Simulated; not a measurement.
Starting geometry of a relaxation: SnCl3(CH3), start shape: tetrahedral.

```xyz
8

Sn     0.4468     0.7739     0.3159
Cl     0.4468     0.7739     2.8430
Cl     2.8294     0.7739    -0.5264
Cl    -0.7445     2.8372    -0.5264
C     -0.6160    -1.0669    -0.4356
H     -0.1943    -1.3640    -1.3958
H     -0.4909    -1.8777     0.2821
H     -1.6773    -0.8502    -0.5568
```
Charge 0, spin multiplicity 1.

Method: B3LYP (VWN5)-D3(BJ)/def2-TZVP with def2 ECPs, restricted.

After 20 energy evaluations the energy has fallen by 73.1 kJ/mol and the intended bonds are there, in a shape that is tetrahedral. The end point (C3v): minimum.

Final geometry:
```xyz
8

Sn     0.4089     0.7082     0.2891
Cl     0.2804     0.9027     2.6093
Cl     2.6739     0.6941    -0.2648
Cl    -0.4950     2.6627    -0.6055
C     -0.5972    -1.0344    -0.4223
H     -0.4966    -1.0656    -1.5047
H     -0.1308    -1.9048     0.0334
H     -1.6435    -0.9629    -0.1344
```

Bonds are judged by distance (1.2 times the sum of covalent radii, 1.32 for bridging hydrogen, 1.5 where pieces are held stiffly; atoms across a flat four-ring of two O, N, S or halogen bridges, and doubly bridged s-block atoms, are not joined).
